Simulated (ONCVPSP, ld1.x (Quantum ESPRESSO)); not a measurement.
## Pseudopotentials across the periodic table

Generated with ld1.x 7.5 (TM, RRKJ, ultrasoft, PAW), atompaw 4.2 or ONCVPSP 4.0.1. The cutoff is in Ry: for ld1.x and atompaw files where the sum of valence levels is converged to 10 mRy in a Bessel basis, for ONCV files where the hardest occupied wave has 1 mHa per electron of residual kinetic energy. The error is the largest all-electron minus pseudo excitation energy over each file’s own test configurations (ionisations up to +4, promotions, holes and added fractions of an electron), all of which were solved. The labels leave out finer settings (local radius, basis sizes, second energies), which also bear on the numbers. Spin-polarised tests are not counted. The rows are a selection from randomly drawn settings: files with unsolved tests, undetermined cutoffs or missed reference levels are left out.

A true bound ghost makes a file unfit for plane-wave use even where its test errors are small: the radial tests pick states by their node count and pass the ghost by.

```csv
element,potential,cutoff (Ry),largest error (meV),bound ghosts
O,"TM semilocal, PBE, scalar-relativistic, rc 0.95/1.55/1.45 (spd), local p, core correction no, reference 2s2 2p4",70,+2773,none
Ga,"PAW, PBE, scalar-relativistic, rc 2.20/2.60/1.35 (spd), local smoothed, core correction yes, reference 3d10 4s2 4p0",80,-440,none
Ga,"TM, PBE, scalar-relativistic, rc 1.55/2.45 (sp), local smoothed, core correction yes, reference 4s2 4p1",21,-186,none
Rb,"TM semilocal, PBE, scalar-relativistic, rc 3.00/4.20/4.20 (spd), local s, core correction no, reference 4d0 5s0.5 5p0.5",6,+89,none
Po,"TM semilocal, PBE, scalar-relativistic, rc 1.75/1.75/1.40 (spd), local s, core correction no, reference 5d10 6s1 6p5",60,-27,none
```

Problem. Fill in the row for Ce: ONCV, LDA (Perdew-Zunger), scalar-relativistic, rc 2.25/2.50/3.50/1.55 (spdf), local f, core correction no, reference 4f0.5 5s2 5p6 5d1.5 6s2, qcut 5.7/5.3/5.3/12, projectors 2/2/3/0.

Solution. cutoff 113 Ry, largest error +87 meV, bound ghosts: s, p.

Problem. Fill in the row for Br: ONCV, LDA (Perdew-Zunger), scalar-relativistic, rc 1.50/0.95/0.55 (spd), local smoothed, core correction no, reference 3p6 3d10 4s2 4p4.5, qcut 4.2/13.6/18.7, projectors 1/3/2.

Solution. cutoff 1098 Ry, largest error +37 meV, bound ghosts: s.

Problem. Fill in the row for N: ONCV, PBE, scalar-relativistic, rc 1.05/1.95/1.90 (spd), local smoothed, core correction yes, reference 2s2 2p2.5, qcut 5.4/7.7/5.4, projectors 2/2/1.

Solution. cutoff 179 Ry, largest error +294 meV, bound ghosts: none.

Run times: 8 timed runs behind this took 2.3 to 8 s of wall time each (median 3.5 s), on one thread (processor not recorded).
